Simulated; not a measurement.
Isoelectronic series with 12 electrons, all held in the configuration [Ne] 3s2, which need not be the ground one along the series. Calculated with a radial shooting solver on a logarithmic mesh with Libxc functionals: Dirac Kohn-Sham, PBEsol, spin-unpolarised, spherical densities, point nucleus. Total energies (hartree) and orbital eigenvalues (hartree):

Se22+: E (hartree) -2129.68554; 3s1/2 -35.57367; 2p3/2 -86.13260; 2p1/2 -87.71690; 2s1/2 -93.39437
Ru32+: E (hartree) -3726.23709; 3s1/2 -70.53420; 2p3/2 -164.8993; 2p1/2 -169.8853; 2s1/2 -177.8151
In37+: E (hartree) -4703.86390; 3s1/2 -92.69496; 2p3/2 -213.8265; 2p1/2 -221.8603; 2s1/2 -230.9943
Xe42+: E (hartree) -5806.74731; 3s1/2 -118.1263; 2p3/2 -269.1702; 2p1/2 -281.5389; 2s1/2 -291.9431
Pr47+: E (hartree) -7040.2042; 3s1/2 -146.9697; 2p3/2 -330.9793; 2p1/2 -349.3408; 2s1/2 -361.0938
Gd52+: E (hartree) -8410.5857; 3s1/2 -179.3951; 2p3/2 -399.3089; 2p1/2 -425.7719; 2s1/2 -438.9673
Tm57+: E (hartree) -9925.4999; 3s1/2 -215.6061; 2p3/2 -474.2207; 2p1/2 -511.4428; 2s1/2 -526.1928
W62+: E (hartree) -11594.1114; 3s1/2 -255.8478; 2p3/2 -555.7826; 2p1/2 -607.0948; 2s1/2 -623.5344
Au67+: E (hartree) -13427.5504; 3s1/2 -300.4174; 2p3/2 -644.0690; 2p1/2 -713.6343; 2s1/2 -731.9272
Po72+: E (hartree) -15439.4840; 3s1/2 -349.6785; 2p3/2 -739.1602; 2p1/2 -832.1818; 2s1/2 -852.5285
Ac77+: E (hartree) -17646.9363; 3s1/2 -404.0820; 2p3/2 -841.1419; 2p1/2 -964.1415; 2s1/2 -986.7914
Pu82+: E (hartree) -20071.5001; 3s1/2 -464.1961; 2p3/2 -950.1045; 2p1/2 -1111.305; 2s1/2 -1136.573
Es87+: E (hartree) -22741.2021; 3s1/2 -530.7527; 2p3/2 -1066.141; 2p1/2 -1276.008; 2s1/2 -1304.302
Rf92+: E (hartree) -25693.5076; 3s1/2 -604.7209; 2p3/2 -1189.346; 2p1/2 -1461.388; 2s1/2 -1493.250
Mt97+: E (hartree) -28980.4587; 3s1/2 -687.4316; 2p3/2 -1319.809; 2p1/2 -1671.817; 2s1/2 -1707.994
Fl102+: E (hartree) -32678.1653; 3s1/2 -780.8048; 2p3/2 -1457.603; 2p1/2 -1913.697; 2s1/2 -1955.274

Timing: 16 timed runs behind this needed 0.08 to 0.09 s of wall time each (median 0.08 s), on one thread (processor not recorded).
